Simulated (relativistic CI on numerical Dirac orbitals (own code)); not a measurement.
Method of calculation: Dirac-Coulomb-Breit CI, separate exchange-only KLI orbitals for each configuration, a model potential for QED, unscaled Slater integrals (own radial code, finite nucleus).

Configurations in the expansion (outside the closed core [Ar] 3d10): 4s2 4p6 4d10 4f3, 4s2 4p6 4d9 4f4, 4s2 4p5 4d10 4f4, 4s2 4p6 4d10 4f2 5s, 4s2 4p6 4d10 4f2 5p, 4s2 4p4 4d10 4f5, 4s2 4p6 4d10 4f 5s2, 4s 4p6 4d10 4f4, 4s2 4p6 4d9 4f3 5s, 4s2 4p6 4d10 4f 5s 5p, 4s2 4p6 4d10 4f2 5d, 4s2 4p6 4d9 4f2 5s2, 4s2 4p6 4d10 4f 5s 5d, 4s2 4p6 4d10 4f 5p2, 4s2 4p6 4d9 4f3 5p, 4s2 4p6 4d10 4f2 5f, 4p6 4d10 4f5, 4s2 4p6 4d10 4f2 5g, 4s2 4p6 4d10 4f 5p 5d, 4s2 4p6 4d10 4f2 6s, 4s2 4p5 4d10 4f3 5s, 4s2 4p5 4d10 4f2 5s2, 4s2 4p6 4d10 4f 5d2, 4s2 4p6 4d10 4f2 6p, 4s2 4p6 4d10 4f2 6d, 4s2 4p6 4d10 4f2 6g, 4s 4p6 4d10 4f2 5s2, 4s2 4p6 4d10 4f2 7s, 4p6 4d10 4f4 5s. Levels of other configurations are missing.

At this charge energies of transitions that change n are usually good to better than 1 %, and those within a shell (Δn = 0) to a few per cent.

Outline of the computed level scheme of Db LVII. Lowest level of each configuration: 4s2 4p6 4d10 4f3 4I°_9/2 at 0.000 eV; 4s2 4p6 4d9 4f4 4H_9/2 at 365.463 eV.

Some strong electric-dipole decays among the lowest 45 levels: 4s2 4p6 4d9 4f4 4H_9/2 → 4s2 4p6 4d10 4f3 4I°_9/2 (5.5e+09 s⁻¹).

LS names give the leading component of a level, which can be under half, so a name can repeat, a term be missing and a line seem to break the LS rules.

Run time: the run behind this took 28 s on one thread (processor not recorded).
